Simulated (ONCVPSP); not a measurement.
Pseudopotential generation for thallium (Tl): ONCV, PBE, fully relativistic.

ONCVPSP 4.0.1 input, shortened (lines: element, Z, core and valence counts, functional; n l f; lmax; l rc ep ncon nbas qcut; lloc lpopt rc5 dvloc0; l nproj debl; icmod fcfact rcfact), PBE, fully relativistic:

```
  Tl 81.00   13    1        4      upf
    1    0    2.00
    2    0    2.00
    2    1    6.00
    3    0    2.00
    3    1    6.00
    3    2   10.00
    4    0    2.00
    4    1    6.00
    4    2   10.00
    4    3   14.00
    5    0    2.00
    5    1    6.00
    5    2   10.00
    6    0    2.00
    2
    0    1.35    0.00    4    9    5.60
    1    1.35    0.27    5    8    5.10
    2    1.35    0.30    3    6    8.40
    0    5    1.35    0.00
    0    0    3.00
    1    2    1.10
    2    3    3.30
    3    2.00    1.65
```

Open shells are filled in proportion to 2j + 1.

Task: Does this generation succeed?

Result: No. ONCVPSP 4.0.1 stopped with "optimize: ERROR ps0norm > uunorm, code will stop": the continuity conditions at rc already need more norm inside rc than the all-electron wave has, so norm conservation cannot be met. It happened in the s channel.

The ONCVPSP run behind this lasted 0.31 s of wall time on one thread (processor not recorded).
